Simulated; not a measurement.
Geometry optimisation, DFT PBE-D3(BJ), scalar-relativistic, plane waves, PAW.

Input file:

```yaml
crystal:
  lattice:
    - [11.518769, 0.0, 0.0]
    - [3.83959, 6.650365, 0.0]
    - [0.0, 0.0, 19.128765]
  atoms:
    - { symbol: H, position: [0.11111112, 0.16666666, 0.05227729] }
    - { symbol: H, position: [0.44444446, 0.16666666, 0.05227729] }
    - { symbol: H, position: [0.77777781, 0.16666666, 0.05227729] }
    - { symbol: H, position: [0.11111112, 0.66666663, 0.05227729] }
    - { symbol: H, position: [0.44444446, 0.66666663, 0.05227729] }
    - { symbol: H, position: [0.77777781, 0.66666663, 0.05227729] }
    - { symbol: Si, position: [0.11111112, 0.16666666, 0.13069323] }
    - { symbol: Si, position: [0.44444446, 0.16666666, 0.13069323] }
    - { symbol: Si, position: [0.77777781, 0.16666666, 0.13069323] }
    - { symbol: Si, position: [0.11111112, 0.66666663, 0.13069323] }
    - { symbol: Si, position: [0.44444446, 0.66666663, 0.13069323] }
    - { symbol: Si, position: [0.77777781, 0.66666663, 0.13069323] }
    - { symbol: Si, position: [-0.11111111, 0.33333332, 0.17166571] }
    - { symbol: Si, position: [0.22222223, 0.33333332, 0.17166571] }
    - { symbol: Si, position: [0.55555558, 0.33333332, 0.17166571] }
    - { symbol: Si, position: [-0.11111111, 0.83333329, 0.17166571] }
    - { symbol: Si, position: [0.22222223, 0.83333329, 0.17166571] }
    - { symbol: Si, position: [0.55555558, 0.83333329, 0.17166571] }
    - { symbol: Si, position: [-0.11111111, 0.33333332, 0.29458316] }
    - { symbol: Si, position: [0.22222223, 0.33333332, 0.29458316] }
    - { symbol: Si, position: [0.55555558, 0.33333332, 0.29458316] }
    - { symbol: Si, position: [-0.11111111, 0.83333329, 0.29458316] }
    - { symbol: Si, position: [0.22222223, 0.83333329, 0.29458316] }
    - { symbol: Si, position: [0.55555558, 0.83333329, 0.29458316] }
    - { symbol: Si, position: [0.0, 0.0, 0.33555564] }
    - { symbol: Si, position: [0.33333335, 0.0, 0.33555564] }
    - { symbol: Si, position: [0.66666669, 0.0, 0.33555564] }
    - { symbol: Si, position: [0.0, 0.49999997, 0.33555564] }
    - { symbol: Si, position: [0.33333335, 0.49999997, 0.33555564] }
    - { symbol: Si, position: [0.66666669, 0.49999997, 0.33555564] }
    - { symbol: F, position: [0.33333335, 0.0, 0.4249498] }
    - { symbol: F, position: [0.66666669, 0.0, 0.4249498] }
    - { symbol: F, position: [0.0, 0.49999997, 0.4249498] }
    - { symbol: F, position: [0.33333335, 0.49999997, 0.4249498] }
    - { symbol: F, position: [0.66666669, 0.49999997, 0.4249498] }
    - { symbol: P, position: [0.83333337, 0.74999996, 0.41815376], spin: 1.0 }
    - { symbol: H, position: [1.00000004, 0.33333332, 0.40874384] }
    - { symbol: H, position: [0.91642781, 0.53754383, 0.43974428] }
    - { symbol: H, position: [0.89187966, 0.87463721, 0.43974428] }
magnetization:
  spin_polarized: true
basis:
  ecutwfc: 420.0
kpoints:
  mp_grid: { grid: [1, 2, 1] }
hamiltonian:
  xc: pbe
  dispersion: d3bj
  pseudopotentials: { kind: paw, paw: { folder: soft_1 } }
scf:
  occupations: { method: fermi_dirac, width: 0.02 }
  lower_state_search: "off"
relax:
  f_tol: 0.03
  max_steps: 60
  adjacent_minimum: "off"
  constraints: [{ sites: [0, 1, 2, 3, 4, 5, 6, 7, 8, 9, 10, 11] }]
```

Run as:

```bash
$ dft run input.yaml --threads 4 --pin off --max-ram 10240MiB --backend cpu --events-out ev --progress --plain --runs-dir out
```

Q: Where does it end, and by what steps?

A: The forces met the threshold. Limits of this set-up: coarse k mesh, thin slab, slab without dipole correction. After 28 steps the energy has fallen by 11.904 eV; P36 moved furthest, 2.68 Å. The start is strongly strained (largest force component 14 eV/Å), so its close contacts needn't be bonds. Parted: Si27–P36 (2.49 → 4.72 Å), Si28–P36 (2.49 → 4.71 Å), F33–H38 (0.90 → 3.02 Å). Joined: Si25–H37 (2.92 → 1.50 Å).

```json
{"step": "0", "energy less start (eV)": "0.0000", "largest force component (eV/Å)": "13.794", "accepted": "yes"}
{"step": "1", "energy less start (eV)": "-3.4078", "largest force component (eV/Å)": "6.830", "accepted": "yes"}
{"step": "2", "energy less start (eV)": "-5.3733", "largest force component (eV/Å)": "3.119", "accepted": "yes"}
{"step": "3", "energy less start (eV)": "-6.3332", "largest force component (eV/Å)": "1.467", "accepted": "yes"}
{"step": "4", "energy less start (eV)": "-6.9922", "largest force component (eV/Å)": "1.740", "accepted": "yes"}
{"step": "5", "energy less start (eV)": "-7.6128", "largest force component (eV/Å)": "1.686", "accepted": "yes"}
{"step": "6", "energy less start (eV)": "-8.1626", "largest force component (eV/Å)": "1.617", "accepted": "yes"}
{"step": "7", "energy less start (eV)": "-8.7223", "largest force component (eV/Å)": "0.986", "accepted": "yes"}
{"step": "8", "energy less start (eV)": "-9.3719", "largest force component (eV/Å)": "1.204", "accepted": "yes"}
{"step": "9", "energy less start (eV)": "-10.0267", "largest force component (eV/Å)": "1.219", "accepted": "yes"}
{"step": "10", "energy less start (eV)": "-10.4729", "largest force component (eV/Å)": "0.800", "accepted": "yes"}
{"step": "11", "energy less start (eV)": "-10.7878", "largest force component (eV/Å)": "0.533", "accepted": "yes"}
{"step": "12", "energy less start (eV)": "-11.0271", "largest force component (eV/Å)": "0.391", "accepted": "yes"}
{"step": "13", "energy less start (eV)": "-11.2097", "largest force component (eV/Å)": "0.313", "accepted": "yes"}
{"step": "14", "energy less start (eV)": "-11.3455", "largest force component (eV/Å)": "0.245", "accepted": "yes"}
{"step": "15", "energy less start (eV)": "-11.4589", "largest force component (eV/Å)": "0.171", "accepted": "yes"}
{"step": "16", "energy less start (eV)": "-11.5433", "largest force component (eV/Å)": "0.251", "accepted": "yes"}
{"step": "17", "energy less start (eV)": "-11.6074", "largest force component (eV/Å)": "0.233", "accepted": "yes"}
{"step": "18", "energy less start (eV)": "-11.6664", "largest force component (eV/Å)": "0.275", "accepted": "yes"}
{"step": "19", "energy less start (eV)": "-11.7209", "largest force component (eV/Å)": "0.198", "accepted": "yes"}
{"step": "20", "energy less start (eV)": "-11.7629", "largest force component (eV/Å)": "0.140", "accepted": "yes"}
{"step": "21", "energy less start (eV)": "-11.7981", "largest force component (eV/Å)": "0.197", "accepted": "yes"}
{"step": "22", "energy less start (eV)": "-11.8313", "largest force component (eV/Å)": "0.273", "accepted": "yes"}
{"step": "23", "energy less start (eV)": "-11.8602", "largest force component (eV/Å)": "0.279", "accepted": "yes"}
{"step": "24", "energy less start (eV)": "-11.8837", "largest force component (eV/Å)": "0.253", "accepted": "yes"}
{"step": "25", "energy less start (eV)": "-11.8989", "largest force component (eV/Å)": "0.099", "accepted": "yes"}
{"step": "26", "energy less start (eV)": "-11.9023", "largest force component (eV/Å)": "0.057", "accepted": "yes"}
{"step": "27", "energy less start (eV)": "-11.9032", "largest force component (eV/Å)": "0.033", "accepted": "yes"}
{"step": "28", "energy less start (eV)": "-11.9036", "largest force component (eV/Å)": "0.011", "accepted": "yes"}
```

```xyz
39
Lattice="11.5188 0.0000 0.0000 3.8396 6.6504 0.0000 0.0000 0.0000 19.1288" Properties=species:S:1:pos:R:3
H 1.920 1.108 1.000
H 5.759 1.108 1.000
H 9.599 1.108 1.000
H 3.840 4.434 1.000
H 7.679 4.434 1.000
H 11.519 4.434 1.000
Si 1.920 1.108 2.500
Si 5.759 1.108 2.500
Si 9.599 1.108 2.500
Si 3.840 4.434 2.500
Si 7.679 4.434 2.500
Si 11.519 4.434 2.500
Si -0.001 2.219 3.258
Si 3.840 2.218 3.251
Si 7.679 2.219 3.251
Si 1.918 5.543 3.260
Si 5.759 5.543 3.259
Si 9.599 5.542 3.259
Si -0.001 2.206 5.603
Si 3.841 2.218 5.595
Si 7.677 2.226 5.594
Si 1.926 5.549 5.607
Si 5.747 5.551 5.603
Si 9.598 5.542 5.610
Si -0.003 0.003 6.390
Si 3.831 0.003 6.352
Si 7.680 0.011 6.345
Si 1.919 3.325 6.343
Si 5.755 3.334 6.349
Si 9.601 3.322 6.354
F 3.813 0.000 7.978
F 7.691 0.030 7.973
F 1.939 3.293 7.972
F 5.747 3.324 7.976
F 9.597 3.290 7.980
P 11.936 4.659 10.604
H 11.516 -0.005 7.887
H 12.782 3.539 10.905
H 13.070 5.431 10.190
```

Whether the end is a true minimum wasn't checked by a vibrational analysis.

Run time: 7.6 min on 4 threads of Arm Neoverse V1, with other jobs on the host, peak memory 3 GiB.
